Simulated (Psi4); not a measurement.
Cl$_{4}$Sn, triplet, at a GFN2-xTB geometry (such geometries of metal compounds can be far from the true shape) (a higher spin typed on purpose: for a closed-shell molecule this is an excited state) (all electrons, no relativity), with bond 5-2 at 1.25 times its length.

The Psi4 input:
```
memory 2 GB

molecule {
0 3
Cl   -1.97670577   -0.92687362   -1.30496980
Sn    0.00000000   -0.00000000   -0.00000000
Cl   -0.34782266    2.48534333    0.41411896
Cl    2.13586910   -0.34597088   -1.33707664
Cl    0.23582416   -1.51562354    2.78490935
}

set {
  basis sto-3g
  reference uhf
  scf_type pk
  stability_analysis check
}

energy('scf')
print_variables()
```

Q: Predict the <S^2> from HF/STO-3G run with Psi4 1.11.

A: 2.007

Q: Predict the nuclear repulsion energy from HF/STO-3G.

A: 880.3477 Eh

Q: Estimate the number of basis functions that HF/STO-3G returns for this input.

A: 63

Q: Estimate the total energy that HF/STO-3G returns for this input.

A: -7781.727306 Ha

These values belong to the state on which the SCF converged, which isn't shown to be the lowest.
